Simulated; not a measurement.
# Competing steps

Reactants: CH₆O₂Si ([CH3][SiH]([OH])[OH]) (brackets give SMILES or just the links). Saddle points were found for several chosen steps; others may exist. Gas-phase electronic energies, without zero-point energy, by CCSD(T) at an estimated basis limit (MP2 extrapolated from triple and quadruple zeta, plus CCSD(T) − MP2 in triple zeta); the program, def2-TZVPP and QZVPP, frozen cores, on PBE0-D4/def2-TZVP structures. Extrapolation: Hartree–Fock as exp(−7.88 √X), correlation as X^−2.97. No counterpoise correction.

(1) Rank the steps by the energy of their saddle points, lowest first, and give each saddle's height above the lowest. (To be estimated.)
A. 1,1-elimination, to SiH₂O₂ ([OH][Si][OH]) + CH₄ (breaks or loosens C–Si, H–Si; forms C–H)
B. 1,2-elimination, to CH₄OSi ([CH3][SiH][O]) + H₂O, still joined by a dative O–Si bond (breaks or loosens H–O, O–Si; forms H–O)

(2) Does the lowest of these saddles lead to the lowest end structure (the products still in contact)? (Judge from chemistry; the calculation decides.)

T1 diagnostic: at most 0.015. The restricted Hartree–Fock reference is unstable towards an unrestricted one at one or more of these structures.

For scale, one of the runs: CCSD(T)/def2-TZVPP, 219 basis functions, launched by `dft run in.yaml --threads 4 --pin off --events-out ev --progress --plain --max-ram 9574MiB`. Time: 66 s of wall clock on 4 CPU threads of an Arm Neoverse V1; the host was shared. Peak host memory: 3.4 GiB.

Results:

(1) Computed: B (0.000 eV), A (1.459 eV). Heights count from the lowest.

The lowest of these saddles lies at 2.285 eV relative to the reactant.

(2) By the calculation: No: the step over a higher saddle ends lower. Relative to the reactant, the ends lie at 2.209 (CH₄OSi ([CH3][SiH][O]) + H₂O); 1.342 (SiH₂O₂ ([OH][Si][OH]) + CH₄) eV.
